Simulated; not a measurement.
Results of a calculation; reference values are marked as such.
Charge is removed step by step from the 7s1/2 level of neutral tennessine, starting from [Rn] 5f14 6d10 7s2 7p5. Code: a radial shooting solver on a logarithmic mesh with Libxc functionals. Model: Dirac Kohn-Sham, LDA (Slater exchange, Perdew-Wang correlation), spin-unpolarised, spherical densities, finite nucleus; open shells fill j = l - 1/2 first; Fermi nuclear charge, rms radius 6.13 fm (estimated from 0.836 A^(1/3) + 0.57 fm).

removed (e)  E - E(0) (eV)  eigenvalue (eV)  E minus straight line (eV)
0                    0.000          -23.703                       0.000
0.1                  2.415          -24.596                      -0.421
0.2                  4.920          -25.504                      -0.752
0.3                  7.516          -26.426                      -0.992
0.4                 10.205          -27.361                      -1.138
0.5                 12.989          -28.309                      -1.191
0.6                 15.868          -29.269                      -1.148
0.7                 18.843          -30.240                      -1.008
0.8                 21.916          -31.221                      -0.771
0.9                 25.087          -32.212                      -0.435
1                   28.359          -33.213                       0.000

Removing the whole electron costs 28.359 eV by Delta-SCF, against 23.703 eV from minus the eigenvalue at the starting occupation. Slater's transition state (half an electron removed) gives 28.309 eV. Integrating minus the eigenvalue over the occupation (Janak's theorem) gives 28.359 eV. The mean slope of the eigenvalue, de/dn, is 9.51 eV per electron.

Cost: 11 timed runs behind this took 0.21 to 0.22 s of wall time each (median 0.21 s), on one thread (processor not recorded).
